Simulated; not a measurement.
Input:

```yaml
crystal:
  periodic: [false, false, false]
  atoms:
    - { symbol: Sn, position_ang: [0.0, 0.0, 0.0] }
    - { symbol: H, position_ang: [0.0, 0.0, 1.99] }
    - { symbol: H, position_ang: [1.6408, 0.0, -0.5794] }
    - { symbol: Cl, position_ang: [-1.1351, 1.9666, -0.8025] }
    - { symbol: H, position_ang: [-0.8195, -1.4198, -0.5794] }
    - { symbol: Cl, position_ang: [0.0, 0.0, 3.66] }
magnetization:
  spin_polarized: true
  initial_magnetization: 1
basis:
  gaussian: { orbitals: def2-SVP }
hamiltonian:
  xc: b3lyp
  dispersion: d4
relax:
  f_tol: 0.15
  max_steps: 25
  restrain:
    - { distance: [1, 5], at: 1.37, k: 30.0 }
    - { distance: [0, 1], at: 2.94, k: 30.0 }
```

Run as:

```bash
$ dft run input.yaml --threads 2 --pin off --max-ram 3072MiB --backend cpu --events-out ev --progress --plain --runs-dir out
```

Hardware: 2 threads of Arm Neoverse V2, on a shared host.

Question: Roughly how long does this run take, and how much memory?

Answer: 50 s, with a peak of 0.23 GiB, for 22 ionic steps.
